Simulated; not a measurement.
Species: At-. Configuration: [Rn].

Method: scalar-relativistic Kohn-Sham, PBE, spin-polarised, spherical densities, point nucleus; hard spherical wall at 2 bohr; computed with a radial shooting solver on a logarithmic mesh with Libxc functionals.

Energy parts (hartree):
| part | energy |
|---|---|
| total | -22839.7167 |
| kinetic | 26248.3303 |
| electron-nucleus | -57692.5478 |
| Hartree | 9022.0943 |
| exchange-correlation | -417.5934 |

Orbitals (lengths in bohr, moments of r in powers of bohr):
orbital  occ.  eigenvalue (hartree)      <r^2>
1s          2             -3521.581  0.0003248
2s          2             -635.0538   0.004906
2p          6             -539.2690   0.004238
3s          2             -151.9790    0.03150
3p          6             -124.8203    0.03296
3d         10             -98.42984    0.02734
4s          2             -32.91047     0.1493
4p          6             -24.03952     0.1723
4d         10             -14.17634     0.1925
4f         14              -3.39161     0.2149
5s          2              -3.55219     0.7318
5p          6              -1.12459     0.9365
5d         10               1.64257      1.237
5f          0               4.46250      1.564
6s          2               3.38972      1.755
6p          6               4.86284      1.752
6d          0               7.11108      1.660
7s          0              11.81979      1.668

The highest occupied level is 6p at 132.32 eV. The configuration is held as typed, so some empty levels lie below it. The pressure on the wall is 37800 GPa. Summed over all electrons, <r^2> = 40.30 bohr^2, which gives a Langevin (diamagnetic) susceptibility term of -31.9 x 10^-6 cm^3/mol. The density falls to 0.001 e/bohr^3 at r = 1.98 bohr.

Time and hardware: the calculation behind this needed 0.4 s of wall time on one thread (processor not recorded).
